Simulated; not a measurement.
Reaction (cleavage of the Si–Sb bond): `SC[SiH2][SbH2]` + H₂S → `SC[SiH2]S` + `[SbH3]`

Isolated molecules relaxed with PBE0-D4/def2-TZVP; ΔE leaves out vibrations. CBS: MP2 limit from def2 TZ/QZ plus the TZ coupled-cluster correction, frozen cores. This one scheme is used for every species. Functionals use def2-TZVPP. def2 core potentials past Kr. For Sb outer-core shells are correlated without core-valence functions, which leaves a few kJ/mol of doubt a bond. Each species was taken in one conformer, which may not be the lowest.

| level | ΔE (kJ/mol) |
| --- | --- |
| ωB97M-V | -29.6 |
| PBE0 | -23.9 |
| SCS-MP2/def2-TZVPP | -26.6 |
| CCSD/def2-TZVPP | -26.1 |

Task: What does CCSD(T)/CBS give? (Estimate.)

Result: The calculation gave: -22.3 kJ/mol. The listed levels differ from it by -7.3, -1.6, -4.3, -3.8 kJ/mol.

Largest T1 diagnostic among the species: 0.014.

In def2-TZVPP, CCSD(T) changes the Hartree–Fock value by +5.9 kJ/mol (the triples alone add +0.4 kJ/mol) and MP2 changes it by +6.8 kJ/mol.

CCSD(T)/CBS has its own doubt, a few kJ/mol and more with outer-core shells, so smaller differences from it don't rank the levels.

Wall-clock times of runs on species here (3 to 11 atoms): PBE0-D4/def2-TZVPP single point (4 runs), 0.25 to 4.7 s each; CCSD(T)/def2-TZVPP single point (4 runs), 0.3 s to 6.8 min each. They ran on 2 to 4 threads of Arm Neoverse V1 or Arm Neoverse V2 (where recorded). Some hosts were shared, and the program was a development build.
